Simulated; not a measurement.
## Nudged elastic band run: C$_{4}$H$_{12}$AlCl

input.yaml

```yaml
crystal:
  periodic: [false, false, false]
  atoms:
    - { symbol: Al, position_ang: [-0.048815, 0.472053, -0.088719] }
    - { symbol: H, position_ang: [-0.168211, 0.877605, 1.453636] }
    - { symbol: C, position_ang: [1.731045, 0.472767, -0.965874] }
    - { symbol: H, position_ang: [1.822258, -0.422859, -1.582292] }
    - { symbol: H, position_ang: [1.747331, 1.297968, -1.682476] }
    - { symbol: C, position_ang: [2.953523, 0.585752, -0.039684] }
    - { symbol: H, position_ang: [3.886904, 0.605369, -0.597317] }
    - { symbol: H, position_ang: [2.917373, 1.490674, 0.561272] }
    - { symbol: H, position_ang: [3.00971, -0.252302, 0.650336] }
    - { symbol: C, position_ang: [-1.727057, 0.204638, -1.11276] }
    - { symbol: H, position_ang: [-2.372156, -0.472208, -0.55114] }
    - { symbol: H, position_ang: [-2.265346, 1.155568, -1.112758] }
    - { symbol: C, position_ang: [-1.590499, -0.297988, -2.559776] }
    - { symbol: H, position_ang: [-2.555942, -0.396011, -3.050341] }
    - { symbol: H, position_ang: [-0.99047, 0.377715, -3.163108] }
    - { symbol: H, position_ang: [-1.110258, -1.27201, -2.601406] }
    - { symbol: Cl, position_ang: [0.173425, -2.508637, 1.141444] }
    - { symbol: H, position_ang: [0.057584, -2.072095, 2.326165] }
basis:
  gaussian: { orbitals: "6-31G*" }
hamiltonian:
  xc: hf
neb:
  order_check: false
  images: 5
  f_tol: 0.05
  max_iterations: 60
  final_atoms:
    - { symbol: Al, position_ang: [0.23968126, -0.91397812, -0.62059379] }
    - { symbol: H, position_ang: [-0.53702472, 1.41290486, 3.00691941] }
    - { symbol: C, position_ang: [1.89309837, -0.02142674, -1.21913381] }
    - { symbol: H, position_ang: [2.36841016, -0.68222913, -1.94852855] }
    - { symbol: H, position_ang: [1.62166938, 0.86987646, -1.78504003] }
    - { symbol: C, position_ang: [2.92182991, 0.34341737, -0.13258026] }
    - { symbol: H, position_ang: [3.81322309, 0.78963848, -0.56464718] }
    - { symbol: H, position_ang: [2.51652033, 1.05870663, 0.57835047] }
    - { symbol: H, position_ang: [3.23306147, -0.52967525, 0.43165089] }
    - { symbol: C, position_ang: [-1.5653665, -0.69880146, -1.3848426] }
    - { symbol: H, position_ang: [-1.9234659, -1.6844604, -1.68509325] }
    - { symbol: H, position_ang: [-2.23717254, -0.39870996, -0.57949544] }
    - { symbol: C, position_ang: [-1.699126, 0.2818571, -2.56282833] }
    - { symbol: H, position_ang: [-2.72340162, 0.33989862, -2.92074816] }
    - { symbol: H, position_ang: [-1.39850094, 1.28847836, -2.28488702] }
    - { symbol: H, position_ang: [-1.08075912, -0.01508007, -3.40574138] }
    - { symbol: Cl, position_ang: [0.40505234, -2.30247917, 0.98933728] }
    - { symbol: H, position_ang: [-0.37732998, 0.70806141, 3.11310376] }
  initial_path:
    images:
      - { positions_ang: [[-0.048815, 0.472053, -0.088719], [-0.168211, 0.877605, 1.453636], [1.731045, 0.472767, -0.965874], [1.822258, -0.422859, -1.582292], [1.747331, 1.297968, -1.682476], [2.953523, 0.585752, -0.039684], [3.886904, 0.605369, -0.597317], [2.917373, 1.490674, 0.561272], [3.00971, -0.252302, 0.650336], [-1.727057, 0.204638, -1.11276], [-2.372156, -0.472208, -0.55114], [-2.265346, 1.155568, -1.112758], [-1.590499, -0.297988, -2.559776], [-2.555942, -0.396011, -3.050341], [-0.99047, 0.377715, -3.163108], [-1.110258, -1.27201, -2.601406], [0.173425, -2.508637, 1.141444], [0.057584, -2.072095, 2.326165]] }
      - { positions_ang: [[-0.03366605, 0.31560777, -0.05963489], [-0.11625203, 0.58800484, 1.60525819], [1.7231084, 0.31425125, -0.97006098], [1.89356144, -0.63189667, -1.43611336], [1.69023226, 1.03274212, -1.77434276], [2.88843119, 0.63558188, -0.08156942], [3.81828264, 0.44392301, -0.43419469], [2.94157567, 1.56220726, 0.15663072], [2.79730147, 0.13821188, 0.71988365], [-1.71961263, 0.1370708, -1.0733289], [-2.33720176, -0.62382304, -0.6224077], [-2.27993768, 1.06485855, -0.97340814], [-1.53413967, -0.1765268, -2.53533942], [-2.48261901, -0.33528048, -3.05011912], [-1.03347869, 0.61791116, -3.02941937], [-0.94077192, -1.0607588, -2.64719636], [0.14739464, -2.47024862, 1.02911145], [0.04819074, -1.70583709, 2.20145309]] }
      - { positions_ang: [[-0.0185171, 0.15916253, -0.03055078], [-0.06429306, 0.29840469, 1.75688039], [1.71517179, 0.15573549, -0.97424796], [1.96486487, -0.84093434, -1.28993472], [1.63313353, 0.76751624, -1.86620951], [2.82333939, 0.68541176, -0.12345485], [3.74966128, 0.28247702, -0.27107237], [2.96577834, 1.63374053, -0.24801056], [2.58489293, 0.52872576, 0.7894313], [-1.71216826, 0.0695036, -1.0338978], [-2.30224753, -0.77543808, -0.6936754], [-2.29452935, 0.97414909, -0.83405828], [-1.47778034, -0.0550656, -2.51090284], [-2.40929602, -0.27454997, -3.04989725], [-1.07648739, 0.85810732, -2.89573075], [-0.77128584, -0.8495076, -2.69298673], [0.12136428, -2.43186025, 0.91677891], [0.03879748, -1.33957919, 2.07674119]] }
      - { positions_ang: [[-0.00336815, 0.0027173, -0.00146667], [-0.0123341, 0.00880453, 1.90850258], [1.70723519, -0.00278026, -0.97843494], [2.03616831, -1.04997201, -1.14375608], [1.57603479, 0.50229036, -1.95807627], [2.75824758, 0.73524164, -0.16534027], [3.68103992, 0.12103102, -0.10795006], [2.989981, 1.70527379, -0.65265184], [2.3724844, 0.91923964, 0.85897895], [-1.70472389, 0.00193639, -0.99446669], [-2.26729329, -0.92705312, -0.7649431], [-2.30912103, 0.88343964, -0.69470842], [-1.42142102, 0.0663956, -2.48646626], [-2.33597303, -0.21381945, -3.04967537], [-1.11949608, 1.09830347, -2.76204212], [-0.60179976, -0.6382564, -2.73877709], [0.09533392, -2.39347187, 0.80444636], [0.02940422, -0.97332128, 1.95202928]] }
      - { positions_ang: [[0.07764832, -0.30284784, -0.20784238], [-0.18723097, 0.47683797, 2.27464152], [1.76918958, -0.00899575, -1.05866789], [2.14691559, -0.92739105, -1.41201357], [1.59124632, 0.62481906, -1.90039752], [2.81277502, 0.60463355, -0.15442027], [3.72510098, 0.34390018, -0.26018243], [2.83216078, 1.4897514, -0.24231773], [2.65934342, 0.43626801, 0.71653626], [-1.65827142, -0.23164289, -1.124592], [-2.15268416, -1.17952221, -1.07165982], [-2.2851382, 0.45605644, -0.65630409], [-1.51398934, 0.1382161, -2.51192028], [-2.46511589, -0.02924676, -3.00669964], [-1.2124977, 1.1616951, -2.60299042], [-0.76145288, -0.43053096, -2.96109852], [0.19857339, -2.36314097, 0.86607667], [-0.10617384, -0.41286038, 2.33905411]] }
      - { positions_ang: [[0.15866479, -0.60841298, -0.41421808], [-0.36212784, 0.94487142, 2.64078047], [1.83114397, -0.01521125, -1.13890085], [2.25766288, -0.80481009, -1.68027106], [1.60645785, 0.74734776, -1.84271878], [2.86730247, 0.47402546, -0.14350026], [3.76916203, 0.56676933, -0.41241481], [2.67434055, 1.27422902, 0.16801637], [2.94620245, -0.04670362, 0.57409357], [-1.61181896, -0.46522218, -1.2547173], [-2.03807503, -1.43199131, -1.37837654], [-2.26115537, 0.02867324, -0.61789977], [-1.60655767, 0.2100366, -2.5373743], [-2.59425876, 0.15532593, -2.9637239], [-1.30549932, 1.22508673, -2.44393872], [-0.921106, -0.22280551, -3.18341995], [0.30181287, -2.33281007, 0.92770697], [-0.24175191, 0.14760051, 2.72607894]] }
      - { positions_ang: [[0.23968126, -0.91397812, -0.62059379], [-0.53702472, 1.41290486, 3.00691941], [1.89309837, -0.02142674, -1.21913381], [2.36841016, -0.68222913, -1.94852855], [1.62166938, 0.86987646, -1.78504003], [2.92182991, 0.34341737, -0.13258026], [3.81322309, 0.78963848, -0.56464718], [2.51652033, 1.05870663, 0.57835047], [3.23306147, -0.52967525, 0.43165089], [-1.5653665, -0.69880146, -1.3848426], [-1.9234659, -1.6844604, -1.68509325], [-2.23717254, -0.39870996, -0.57949544], [-1.699126, 0.2818571, -2.56282833], [-2.72340162, 0.33989862, -2.92074816], [-1.39850094, 1.28847836, -2.28488702], [-1.08075912, -0.01508007, -3.40574138], [0.40505234, -2.30247917, 0.98933728], [-0.37732998, 0.70806141, 3.11310376]] }
```

Run as:

```bash
$ dft run input.yaml --threads 2 --pin off --max-ram 3072MiB --backend cpu --events-out ev --progress --plain --runs-dir out
```

Output, in part (warnings, iteration lines, the closing report on the highest movable image, with atoms numbered from 0):

```
NEB end point (image 0): max|allowed force component| = 1.118e-2 eV/Å (the criterion of neb.relax_end_points is 1.000e-2)
NEB end point (image 6): max|allowed force component| = 2.190e-2 eV/Å (the criterion of neb.relax_end_points is 1.000e-2)
NEB iter   1: max|band force component| = 1.304e1 eV/Å  barrier→ = 2.6683 eV  barrier← = 4.2450 eV  Δτ_max = 0.2000 Å  (241 SCF iters)
NEB iter   2: max|band force component| = 2.708e0 eV/Å  barrier→ = 0.5447 eV  barrier← = 2.1213 eV  Δτ_max = 0.2000 Å  (150 SCF iters)
NEB iter   3: max|band force component| = 3.744e0 eV/Å  barrier→ = 0.5139 eV  barrier← = 2.0905 eV  Δτ_max = 0.1001 Å  (144 SCF iters)
NEB iter   4: max|band force component| = 4.667e-1 eV/Å  barrier→ = 0.2432 eV  barrier← = 1.8198 eV  CI = image 2  Δτ_max = 0.1947 Å  (146 SCF iters)
NEB iter   5: max|band force component| = 2.451e0 eV/Å  barrier→ = 0.2258 eV  barrier← = 1.8024 eV  CI = image 2  Δτ_max = 0.0998 Å  (144 SCF iters)
NEB iter   6: max|band force component| = 5.092e-1 eV/Å  barrier→ = 0.1960 eV  barrier← = 1.7727 eV  CI = image 2  Δτ_max = 0.2000 Å  (147 SCF iters)
NEB iter   7: max|band force component| = 3.204e-1 eV/Å  barrier→ = 0.1846 eV  barrier← = 1.7612 eV  CI = image 2  Δτ_max = 0.2000 Å  (143 SCF iters)
NEB iter   8: max|band force component| = 8.723e-1 eV/Å  barrier→ = 0.1794 eV  barrier← = 1.7560 eV  CI = image 2  Δτ_max = 0.1003 Å  (144 SCF iters)
NEB iter   9: max|band force component| = 4.636e-1 eV/Å  barrier→ = 0.1775 eV  barrier← = 1.7542 eV  CI = image 2  Δτ_max = 0.1977 Å  (147 SCF iters)
NEB iter  10: max|band force component| = 4.336e-1 eV/Å  barrier→ = 0.1507 eV  barrier← = 1.7273 eV  CI = image 2  Δτ_max = 0.1986 Å  (147 SCF iters)
NEB iter  11: max|band force component| = 2.990e-1 eV/Å  barrier→ = 0.1393 eV  barrier← = 1.7159 eV  CI = image 2  Δτ_max = 0.1383 Å  (142 SCF iters)
NEB iter  12: max|band force component| = 2.537e-1 eV/Å  barrier→ = 0.1388 eV  barrier← = 1.7154 eV  CI = image 2  Δτ_max = 0.0498 Å  (149 SCF iters)
NEB iter  13: max|band force component| = 1.315e-1 eV/Å  barrier→ = 0.1354 eV  barrier← = 1.7120 eV  CI = image 2  Δτ_max = 0.0411 Å  (143 SCF iters)
NEB iter  14: max|band force component| = 8.136e-2 eV/Å  barrier→ = 0.1337 eV  barrier← = 1.7103 eV  CI = image 2  Δτ_max = 0.0693 Å  (139 SCF iters)
NEB iter  15: max|band force component| = 6.177e-2 eV/Å  barrier→ = 0.1315 eV  barrier← = 1.7081 eV  CI = image 2  Δτ_max = 0.0349 Å  (137 SCF iters)
NEB iter  16: max|band force component| = 4.874e-2 eV/Å  barrier→ = 0.1309 eV  barrier← = 1.7075 eV  CI = image 2  Δτ_max = 0.0348 Å  (144 SCF iters)
NEB iter  17: max|band force component| = 1.048e-1 eV/Å  barrier→ = 0.1301 eV  barrier← = 1.7068 eV  CI = image 2  Δτ_max = 0.0349 Å  (31 SCF iters)
NEB iter  18: max|band force component| = 7.485e-2 eV/Å  barrier→ = 0.1292 eV  barrier← = 1.7058 eV  CI = image 2  Δτ_max = 0.0695 Å  (141 SCF iters)
NEB iter  19: max|band force component| = 8.927e-2 eV/Å  barrier→ = 0.1274 eV  barrier← = 1.7040 eV  CI = image 2  Δτ_max = 0.0695 Å  (140 SCF iters)
NEB iter  20: max|band force component| = 8.458e-2 eV/Å  barrier→ = 0.1261 eV  barrier← = 1.7027 eV  CI = image 2  Δτ_max = 0.0695 Å  (137 SCF iters)
NEB iter  21: max|band force component| = 1.750e-1 eV/Å  barrier→ = 0.1276 eV  barrier← = 1.7042 eV  CI = image 2  Δτ_max = 0.0348 Å  (145 SCF iters)
NEB iter  22: max|band force component| = 2.201e-1 eV/Å  barrier→ = 0.1282 eV  barrier← = 1.7048 eV  CI = image 2  Δτ_max = 0.0333 Å  (134 SCF iters)
NEB iter  23: max|band force component| = 2.084e-1 eV/Å  barrier→ = 0.1266 eV  barrier← = 1.7032 eV  CI = image 2  Δτ_max = 0.0695 Å  (139 SCF iters)
NEB iter  24: max|band force component| = 1.226e-1 eV/Å  barrier→ = 0.1266 eV  barrier← = 1.7033 eV  CI = image 2  Δτ_max = 0.1389 Å  (143 SCF iters)
NEB iter  25: max|band force component| = 5.609e-2 eV/Å  barrier→ = 0.1261 eV  barrier← = 1.7027 eV  CI = image 2  Δτ_max = 0.0849 Å  (140 SCF iters)
NEB iter  26: max|band force component| = 1.060e-1 eV/Å  barrier→ = 0.1220 eV  barrier← = 1.6986 eV  CI = image 2  Δτ_max = 0.0427 Å  (148 SCF iters)
NEB iter  27: max|band force component| = 8.590e-2 eV/Å  barrier→ = 0.1221 eV  barrier← = 1.6987 eV  CI = image 2  Δτ_max = 0.0853 Å  (146 SCF iters)
NEB iter  28: max|band force component| = 8.149e-2 eV/Å  barrier→ = 0.1222 eV  barrier← = 1.6988 eV  CI = image 2  Δτ_max = 0.0406 Å  (141 SCF iters)
NEB iter  29: max|band force component| = 8.968e-2 eV/Å  barrier→ = 0.1216 eV  barrier← = 1.6982 eV  CI = image 2  Δτ_max = 0.0203 Å  (140 SCF iters)
NEB iter  30: max|band force component| = 6.355e-2 eV/Å  barrier→ = 0.1211 eV  barrier← = 1.6977 eV  CI = image 2  Δτ_max = 0.0203 Å  (135 SCF iters)
NEB iter  31: max|band force component| = 4.717e-2 eV/Å  barrier→ = 0.1206 eV  barrier← = 1.6972 eV  CI = image 2  Δτ_max = 0.0000 Å  (330 SCF iters)
Total energy: -23397.03288985 eV, -859.8250996235 hartree
Atom 0 at    -0.045914     0.360836    -0.069028 Å, force     0.006082     0.001978     0.002253 eV/Å
Atom 1 at    -0.150158     0.695249     1.491506 Å, force    -0.000451     0.000666    -0.007486 eV/Å
Atom 2 at     1.731629     0.358678    -0.948308 Å, force    -0.026829    -0.000630     0.034525 eV/Å
Atom 3 at     1.867302    -0.620980    -1.407854 Å, force     0.009960     0.006101     0.002148 eV/Å
Atom 4 at     1.680702     1.039712    -1.798423 Å, force     0.010748     0.008000     0.001608 eV/Å
Atom 5 at     2.958798     0.703533    -0.066231 Å, force    -0.013508    -0.013652    -0.047183 eV/Å
Atom 6 at     3.679711    -0.107923    -0.054867 Å, force     0.008798     0.005881     0.002593 eV/Å
Atom 7 at     3.476641     1.582731    -0.436984 Å, force     0.011892    -0.001250     0.009737 eV/Å
Atom 8 at     2.700435     0.907192     0.969360 Å, force    -0.013634    -0.003797     0.001054 eV/Å
Atom 9 at    -1.732491     0.117552    -1.086643 Å, force     0.013981    -0.003127    -0.002052 eV/Å
Atom 10 at    -2.277009    -0.719917    -0.647181 Å, force    -0.001428     0.001085    -0.002206 eV/Å
Atom 11 at    -2.366344     0.985228    -0.891634 Å, force    -0.001013     0.002627    -0.004024 eV/Å
Atom 12 at    -1.609269    -0.092758    -2.605367 Å, force    -0.008562     0.000217     0.002958 eV/Å
Atom 13 at    -2.579920    -0.217784    -3.079267 Å, force     0.000215    -0.001111     0.000867 eV/Å
Atom 14 at    -1.123614     0.750850    -3.088618 Å, force     0.002080    -0.001827     0.003010 eV/Å
Atom 15 at    -1.021001    -0.975310    -2.841749 Å, force     0.000038    -0.001599     0.003957 eV/Å
Atom 16 at     0.179114    -2.708331     1.211308 Å, force     0.001365    -0.003534    -0.008148 eV/Å
Atom 17 at     0.101787    -2.212560     2.375182 Å, force     0.000265     0.003972     0.006389 eV/Å
Dipole moment:    -0.019196    -0.040273     0.207281 e Å
```

The run converged. The band force fell under the threshold earlier too, but the program's further tests of the path sent the band on. A vibrational analysis at the climbing image gives one clearly imaginary mode, 240i cm⁻¹: a first-order saddle point. The orbitals stay closed-shell, which can raise the energy where a bond breaks towards radicals; this wasn't checked here.

Final band (atoms are numbered from 1 in the order of the input):

| image | path coordinate (Å) | energy (eV) | Al1–H2 (Å) | Cl17–H18 (Å) | Al1–Cl17 (Å) |
| --- | --- | --- | --- | --- | --- |
| 0 | 0.00 | 0.000 | 1.60 | 1.27 | 3.23 |
| 1 | 1.39 | 0.014 | 1.60 | 1.27 | 3.36 |
| 2 | 2.78 | 0.121 | 1.60 | 1.27 | 3.33 |
| 3 | 4.75 | -0.577 | 2.28 | 2.28 | 2.27 |
| 4 | 6.71 | -1.417 | 3.26 | 3.04 | 2.14 |
| 5 | 8.68 | -1.560 | 4.03 | 3.52 | 2.13 |
| 6 | 10.64 | -1.577 | 4.38 | 3.77 | 2.13 |

The run took 6.6 min on 2 threads of Arm Neoverse V1 (shared host), peak memory 0.31 GiB.
